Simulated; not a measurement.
The numbers below are computed, except where a source is named.
Species: the scandium ion Sc20+. Configuration: 2s1 (not the ground configuration).

Level of theory: scalar-relativistic Kohn-Sham, PBEsol, spin-polarised, spherical densities, finite nucleus; open shells are filled with parallel spins first; Fermi nuclear charge, rms radius 3.5459 fm (a radial shooting solver on a logarithmic mesh with Libxc functionals).

Energy parts (hartree):
| part | energy |
|---|---|
| total | -55.60023 |
| kinetic | 56.09182 |
| electron-nucleus | -111.62673 |
| Hartree | 1.59523 |
| exchange-correlation | -1.66055 |

Orbitals (lengths in bohr, moments of r in powers of bohr; r(max) is where P^2 peaks):
orbital  occ.  eigenvalue (hartree)  r(max)
2s up       1             -54.47820  0.2466

The highest occupied level is 2s up at -1482.4 eV. The spin density at the nucleus is 442.6 e/bohr^3 (2s 442.6). Summed over all electrons, <r^2> = 0.09340 bohr^2, which gives a Langevin (diamagnetic) susceptibility term of -0.074 x 10^-6 cm^3/mol. Spin moment in Bohr magnetons: 1. The density falls to 0.001 e/bohr^3 at r = 0.80 bohr. The electron density at the nucleus is 442.6 e/bohr^3 (large components only).

Cost: the run behind this took 0.06 s of wall time on one thread (processor not recorded).
